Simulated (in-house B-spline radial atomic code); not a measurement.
Orbital energies and mean radii along the 21-electron series, configuration [Ar] 3d3. The effective charge is n√(-2ε), a non-relativistic measure. Computed with a B-spline radial code for spherical atoms: Dirac-Hartree-Fock, average of the configuration, finite nuclei.

| ion | Z | energy of 3s1/2 (Eh) | mean radius of 3s1/2 (bohr) | energy of 3d3/2 (Eh) | mean radius of 3d3/2 (bohr) | energy of 3d5/2 (Eh) | mean radius of 3d5/2 (bohr) | effective charge of 3s1/2 |
| --- | --- | --- | --- | --- | --- | --- | --- | --- |
| Fr66+ | 87 | -334.09 | 0.15225 | -282.42 | 0.13451 | -276.42 | 0.13888 | 77.547 |
| Ra67+ | 88 | -344.42 | 0.14981 | -290.69 | 0.13259 | -284.37 | 0.13701 | 78.738 |
| Ac68+ | 89 | ? | ? | ? | ? | ? | ? | ? |
| Th69+ | 90 | -365.74 | 0.14507 | -307.63 | 0.12889 | -300.61 | 0.13341 | 81.138 |
| Pa70+ | 91 | -376.74 | 0.14278 | -316.29 | 0.12711 | -308.91 | 0.13167 | 82.349 |
| U71+ | 92 | -387.95 | 0.14053 | -325.08 | 0.12537 | -317.31 | 0.12998 | 83.565 |
| Np72+ | 93 | -399.42 | 0.13832 | -333.99 | 0.12367 | -325.83 | 0.12833 | 84.791 |
| Pu73+ | 94 | -411.1 | 0.13617 | -343.04 | 0.12201 | -334.47 | 0.12672 | 86.022 |
| Am74+ | 95 | ? | ? | ? | ? | ? | ? | ? |
| Cm75+ | 96 | ? | ? | ? | ? | ? | ? | ? |
| Bk76+ | 97 | -447.68 | 0.12991 | -370.96 | 0.11726 | -361.05 | 0.12212 | 89.767 |
| Cf77+ | 98 | -460.38 | 0.1279 | -380.52 | 0.11575 | -370.14 | 0.12066 | 91.032 |
| Es78+ | 99 | -473.35 | 0.12593 | -390.22 | 0.11427 | -379.34 | 0.11923 | 92.306 |
| Fm79+ | 100 | -486.6 | 0.12399 | -400.05 | 0.11282 | -388.66 | 0.11783 | 93.589 |
| Md80+ | 101 | -500.13 | 0.12208 | -410.02 | 0.1114 | -398.09 | 0.11647 | 94.881 |
| No81+ | 102 | -513.96 | 0.1202 | -420.11 | 0.11002 | -407.63 | 0.11513 | 96.184 |
| Lr82+ | 103 | -528.07 | 0.11835 | -430.34 | 0.10866 | -417.29 | 0.11383 | 97.495 |
| Rf83+ | 104 | -542.51 | 0.11653 | -440.71 | 0.10733 | -427.07 | 0.11255 | 98.818 |
| Db84+ | 105 | -557.25 | 0.11474 | -451.21 | 0.10603 | -436.96 | 0.1113 | 100.15 |
| Sg85+ | 106 | -572.33 | 0.11297 | -461.84 | 0.10475 | -446.96 | 0.11007 | 101.5 |
| Bh86+ | 107 | -587.74 | 0.11123 | -472.61 | 0.1035 | -457.08 | 0.10887 | 102.86 |
| Hs87+ | 108 | -603.5 | 0.10951 | -483.52 | 0.10228 | -467.31 | 0.1077 | 104.23 |

**Question.** Fill in the row of Ac68+.

**Answer.** energy of 3s1/2 (Eh): -354.98; mean radius of 3s1/2 (bohr): 0.14741; energy of 3d3/2 (Eh): -299.1; mean radius of 3d3/2 (bohr): 0.13072; energy of 3d5/2 (Eh): -292.44; mean radius of 3d5/2 (bohr): 0.13518; effective charge of 3s1/2: 79.935.

**Question.** Fill in the row of Am74+.

**Answer.** energy of 3s1/2 (Eh): -423.03; mean radius of 3s1/2 (bohr): 0.13404; energy of 3d3/2 (Eh): -352.22; mean radius of 3d3/2 (bohr): 0.12039; energy of 3d5/2 (Eh): -343.21; mean radius of 3d5/2 (bohr): 0.12515; effective charge of 3s1/2: 87.262.

**Question.** Fill in the row of Cm75+.

**Answer.** energy of 3s1/2 (Eh): -435.23; mean radius of 3s1/2 (bohr): 0.13196; energy of 3d3/2 (Eh): -361.52; mean radius of 3d3/2 (bohr): 0.11881; energy of 3d5/2 (Eh): -352.07; mean radius of 3d5/2 (bohr): 0.12362; effective charge of 3s1/2: 88.511.

**Question.** How does the screening of 3s1/2 change?

**Answer.** Z less the effective charge goes from 9.45 at Z = 87 to 3.77 at Z = 108; as the effective charge is taken from the energy by the non-relativistic formula, relativistic binding enters this too.

Run times: 22 timed runs behind this took 0.38 to 0.89 s of wall time each (median 0.52 s), on one thread (processor not recorded).
